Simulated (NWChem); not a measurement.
Species: BH4OCl; SMILES of its parts BCl.O

```xyz
7

B      0.8406    -0.4118     0.0000
H      1.4242    -0.6213    -1.0391
H      1.4242    -0.6213     1.0391
Cl    -0.1193     1.1624     0.0000
O     -0.3404    -1.5657     0.0000
H     -0.9036    -1.3916    -0.7711
H     -0.9036    -1.3916     0.7711
```
Atoms are numbered in this order, from 1.

Computed with NWChem. Coordinates come from a PBE0/def2-SVP optimisation.

```json
[
 {"atom": "B1", "ESP charge (e)": "0.272", "Mulliken charge (e)": "0.05"},
 {"atom": "H2", "ESP charge (e)": "-0.130", "Mulliken charge (e)": "-0.08"},
 {"atom": "H3", "ESP charge (e)": "-0.130", "Mulliken charge (e)": "-0.08"},
 {"atom": "Cl4", "ESP charge (e)": "-0.320", "Mulliken charge (e)": "-0.24"},
 {"atom": "O5", "ESP charge (e)": "-0.490", "Mulliken charge (e)": "-0.05"},
 {"atom": "H6", "ESP charge (e)": "0.399", "Mulliken charge (e)": "0.20"},
 {"atom": "H7", "ESP charge (e)": "0.400", "Mulliken charge (e)": "0.20"}
]
```

Question: Find the dipole moment that each set of point charges gives, and compare with the B3LYP/def2-SVP density's own.

Answer: 
1. μ = Σ q r × 4.8032 D/(e Å). ESP charges give (-3.16, -3.20, 0.00) D, of length 4.50 D.
2. Mulliken charges give (-2.41, -3.26, 0.00) D, of length 4.1 D.
3. The density's dipole is 4.49 D: the ESP set is off by 0.01 D in length and the Mulliken set by 0.4 D. ESP charges are fitted to the potential outside the molecule; Mulliken charges are a partition of the basis functions.
